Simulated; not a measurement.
Valence configurations of Th3+ (all share [Rn]). All-electron calculation, non-relativistic Kohn-Sham, r2SCAN, spin-polarised, spherical densities, point nucleus; open shells are filled with parallel spins first (spin-orbit coupling, left out, can overturn this in heavy ions); meta-GGA in the generalised Kohn-Sham scheme; relativity is left out, which matters for an element this heavy. Program: a radial shooting solver on a logarithmic mesh with Libxc functionals. Energies are relative to 5f1; eigenvalues in eV for spin up.

| valence | E (eV) | moment (Bohr magnetons) | e(5f) | e(6d) | e(7p) | e(7s) |
|---|---|---|---|---|---|---|
| 5f1 | 0.000 | 1 | -28.083 | - | - | - |
| 5f0.5 6d0.5 | 3.076 | 1 | -29.880 | -23.342 | - | - |
| 5f0.5 7p0.5 | 7.258 | 1 | -31.564 | - | -16.206 | - |
| 6d1 | 6.557 | 1 | - | -24.274 | - | - |
| 5f0.5 7s0.5 | 5.465 | 1 | -31.209 | - | - | -19.697 |
| 7s1 | 11.633 | 1 | - | - | - | -21.102 |
| 7p1 | 15.462 | 1 | - | - | -17.529 | - |
| 7s0.5 7p0.5 | 13.591 | 1 | - | - | -17.365 | -21.183 |

NIST lists [Rn] 5f1 as the ground configuration; this level of theory agrees among the configurations tried. The energies are those of spherical high-spin densities, not of single terms. Relativity is left out, which favours d and f over s occupation in heavy atoms.

Cost: 8 timed runs behind this took 0.2 to 0.24 s of wall time each (median 0.21 s), on one thread (processor not recorded).
